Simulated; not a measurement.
Bonds to the group Y in football cage [(HSn)11(YSn)O14(OH)6]2+, six-coordinate site. Isolated molecules, 0 K electronic values unless said otherwise. Each species was relaxed from one start; no search for lower structures was made at this level. In the def2 sets, heavy atoms carry core potentials. Strings in code marks are SMILES.

Computed with PBE0-D3(BJ)/def2-SVP // PBE-D3(BJ)/def2-SVP run with an electronic-structure code. All candidates: charge +2, multiplicity 1.

```yaml
HOMO–LUMO gap: 5.02 eV
vertical electron affinity (Delta-SCF): 6.39 eV
HOMO: -12.43 eV
```

**Question.** Which member has these values?
A. football cage [(HSn)11(tert-butylSn)O14(OH)6]2+, six-coordinate site
B. football cage [(HSn)11(isopropylSn)O14(OH)6]2+, six-coordinate site
C. football cage [(HSn)11(trifluoromethylSn)O14(OH)6]2+, six-coordinate site
D. football cage [(HSn)11(vinylSn)O14(OH)6]2+, six-coordinate site

**Answer.** B, football cage [(HSn)11(isopropylSn)O14(OH)6]2+, six-coordinate site. The others give football cage [(HSn)11(trifluoromethylSn)O14(OH)6]2+, six-coordinate site: 5.68 eV, 6.61 eV, -13.32 eV; football cage [(HSn)11(vinylSn)O14(OH)6]2+, six-coordinate site: 5.40 eV, 6.43 eV, -12.86 eV; football cage [(HSn)11(tert-butylSn)O14(OH)6]2+, six-coordinate site: 4.82 eV, 6.37 eV, -12.20 eV
